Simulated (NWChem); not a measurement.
System: BH3OF2; SMILES of its parts FBF.O

The following NWChem deck was run.

```
start job
memory heap 200 mb stack 900 mb global 1100 mb
geometry units angstroms noautoz
  B     -0.471842    -0.313510     0.000000
  H     -1.688964    -0.270502     0.000000
  F      0.162308    -0.699050     1.151851
  F      0.162308    -0.699050    -1.151851
  O     -0.003833     1.434599     0.000000
  H      0.595088     1.462612     0.776945
  H      0.595088     1.462612    -0.776945
end
basis spherical
  * library 6-31+g*
end
dft
  xc b3lyp
  iterations 150
end
tddft
  nroots 8
  notriplet
end
task tddft energy
```

Excerpt of the output:

```
             Northwest Computational Chemistry Package (NWChem) 7.3.0
             --------------------------------------------------------

 CS  symmetry detected

                             Geometry "geometry" -> ""
                             -------------------------

 Output coordinates in angstroms (scale by  1.889725989 to convert to a.u.)

  No.       Tag          Charge          X              Y              Z
 ---- ---------------- ---------- -------------- -------------- --------------
    1 B                    5.0000    -0.47611940     0.30789348     0.00000000
    2 H                    1.0000    -1.69271359     0.25190918     0.00000000
    3 F                    9.0000     0.15388335     0.70017380     1.15185100
    4 F                    9.0000     0.15388335     0.70017380    -1.15185100
    5 O                    8.0000     0.01050390    -1.43512553     0.00000000
    6 H                    1.0000     0.60968956    -1.45675036     0.77694500
    7 H                    1.0000     0.60968956    -1.45675036    -0.77694500

 Effective nuclear repulsion energy (a.u.)     123.8659149714

      Symmetry information
      --------------------

 Group name             Cs
 Group number              2
 Group order               2
 No. of unique centers     5

                                 NWChem DFT Module
                                 -----------------

 Summary of "ao basis" -> "ao basis" (spherical)
 ------------------------------------------------------------------------------
       Tag                 Description            Shells   Functions and Types
 ---------------- ------------------------------  ------  ---------------------
 B                          6-31+g*                  8       18   4s3p1d
 H                          6-31+g*                  2        2   2s
 F                          6-31+g*                  8       18   4s3p1d
 O                          6-31+g*                  8       18   4s3p1d

      Symmetry analysis of basis
      --------------------------

        a'         48
        a"         30

            General Information
            -------------------
          SCF calculation type: DFT
          Wavefunction type:  closed shell.
          No. of atoms     :     7
          No. of electrons :    34
           Alpha electrons :    17
            Beta electrons :    17
          Charge           :     0
          Spin multiplicity:     1
          Use of symmetry is: off; symmetry adaption is: on
          Maximum number of iterations: 150
          AO basis - number of functions:    78
                     number of shells:    38
          Convergence on energy requested:  1.00D-06
          Convergence on density requested:  1.00D-05
          Convergence on gradient requested:  5.00D-04

              XC Information
              --------------
                         B3LYP Method XC Potential
                     Hartree-Fock (Exact) Exchange  0.200
                        Slater Exchange Functional  0.800 local
                    Becke 1988 Exchange Functional  0.720 non-local
              Lee-Yang-Parr Correlation Functional  0.810
                  VWN I RPA Correlation Functional  0.190 local

             Grid Information
             ----------------
          Grid used for XC integration:  medium
          Radial quadrature: Mura-Knowles
          Angular quadrature: Lebedev.
          Tag              B.-S. Rad. Rad. Pts. Rad. Cut. Ang. Pts.
          ---              ---------- --------- --------- ---------
          B                   0.85       49          10.0       434
          H                   0.35       45          10.0       434
          F                   0.50       49           9.0       434
          O                   0.60       49          10.0       434
          Grid pruning is: on
          Number of quadrature shells:   331
          Spatial weights used:  Erf1

      Superposition of Atomic Density Guess
      -------------------------------------

 Sum of atomic energies:        -299.53784901

      Non-variational initial energy
      ------------------------------

[...]

                                NWChem TDDFT Module
                                -------------------

            General Information
            -------------------
           No. of orbitals :     156
            Alpha orbitals :      78
             Beta orbitals :      78
        Alpha frozen cores :       0
         Beta frozen cores :       0
     Alpha frozen virtuals :       0
      Beta frozen virtuals :       0
         Spin multiplicity :       1
    Number of AO functions :      78
        Use of symmetry is : off
      Symmetry adaption is : on
         Schwarz screening :  0.10D-07

              XC Information
              --------------
                  B3LYP Method XC Potential
              Hartree-Fock (Exact) Exchange   0.20
                 Slater Exchange Functional   0.80 local
             Becke 1988 Exchange Functional   0.72 non-local
       Lee-Yang-Parr Correlation Functional   0.81
           VWN I RPA Correlation Functional   0.19 local

             TDDFT Information
             -----------------
          Calculation type : TDDFT
         Wavefunction type : Restricted singlets
          No. of electrons :      34
           Alpha electrons :      17
            Beta electrons :      17
              No. of roots :       8
          Max subspacesize :    5600
            Max iterations :     100
               Target root :       1
           Target symmetry : none
      Symmetry restriction : off
                 Algorithm : Optimal
        Davidson threshold :  0.10D-03

    8 smallest eigenvalue differences (eV)
--------------------------------------------------------
  No. Spin  Occ  Vir  Irrep   E(Occ)    E(Vir)   E(Diff)
--------------------------------------------------------
    1    1   17   18 a'       -0.339    -0.035     8.267
    2    1   16   18 a'       -0.398    -0.035     9.871
    3    1   15   18 a"       -0.398    -0.035     9.891
    4    1   17   19 a"       -0.339     0.028     9.967
    5    1   17   20 a'       -0.339     0.033    10.126
    6    1   17   21 a'       -0.339     0.038    10.245
    7    1   14   18 a"       -0.415    -0.035    10.337
    8    1   13   18 a'       -0.458    -0.035    11.516
--------------------------------------------------------

  Entering Davidson iterations
  Restricted singlet excited states

  Iter   NTrls   NConv    DeltaV     DeltaE      Time
  ----  ------  ------  ---------  ---------  ---------
    1      8       0     0.17E+00   0.10+100        7.4
    2     24       0     0.42E-01   0.65E-02       11.7
    3     40       0     0.13E-01   0.52E-03       11.7
    4     56       0     0.67E-02   0.14E-03       11.8
    5     72       0     0.26E-02   0.18E-04       11.7
    6     88       0     0.11E-02   0.16E-05       11.7
    7    104       2     0.51E-03   0.28E-06       11.7
    8    116       6     0.22E-03   0.45E-07        9.5
    9    120       8     0.86E-04   0.71E-08        5.5
  ----  ------  ------  ---------  ---------  ---------
  Convergence criterion met

  Ground state a'       -301.693353066387 a.u.

  ----------------------------------------------------------------------------
  Root   1 singlet a'             0.273426558 a.u.                7.4403 eV
  ----------------------------------------------------------------------------
     Transition Moments    X -0.40274   Y  0.44763   Z  0.00000
     Dipole Oscillator Strength                    0.0660922404
     Electric Quadrupole                           0.0000000250
     Magnetic Dipole                               0.0000000772
     Total Oscillator Strength                     0.0660923426

     Occ.   17  a'  ---  Virt.   18  a'   0.99700 X
  ----------------------------------------------------------------------------
  Root   2 singlet a'             0.320025706 a.u.                8.7083 eV
  ----------------------------------------------------------------------------
     Transition Moments    X  0.10600   Y  0.39616   Z  0.00000
     Dipole Oscillator Strength                    0.0358806061
     Electric Quadrupole                           0.0000001538
     Magnetic Dipole                               0.0000007125
     Total Oscillator Strength                     0.0358814725

     Occ.   12  a'  ---  Virt.   18  a'  -0.06961 X
     Occ.   13  a'  ---  Virt.   18  a'  -0.05857 X
     Occ.   16  a'  ---  Virt.   18  a'  -0.98630 X
     Occ.   16  a'  ---  Virt.   23  a'  -0.06555 X
     Occ.   17  a'  ---  Virt.   20  a'   0.07749 X
  ----------------------------------------------------------------------------
  Root   3 singlet a"             0.326706667 a.u.                8.8901 eV
  ----------------------------------------------------------------------------
     Transition Moments    X  0.00000   Y -0.00000   Z -0.02892
     Dipole Oscillator Strength                    0.0001822108
     Electric Quadrupole                           0.0000000023
     Magnetic Dipole                               0.0000004727
     Total Oscillator Strength                     0.0001826858

     Occ.   15  a"  ---  Virt.   18  a'   0.95539 X
     Occ.   17  a'  ---  Virt.   19  a"  -0.28549 X
  ----------------------------------------------------------------------------
  Root   4 singlet a"             0.332860095 a.u.                9.0576 eV
  ----------------------------------------------------------------------------
     Transition Moments    X  0.00000   Y -0.00000   Z  0.45501
     Dipole Oscillator Strength                    0.0459426937
     Electric Quadrupole                           0.0000000582
     Magnetic Dipole                               0.0000011910
     Total Oscillator Strength                     0.0459439428

[...]
```

Level: B3LYP/6-31+G* (spherical d), full TDDFT. Geometry: optimised at PBE-D3(BJ)/def2-SVP.
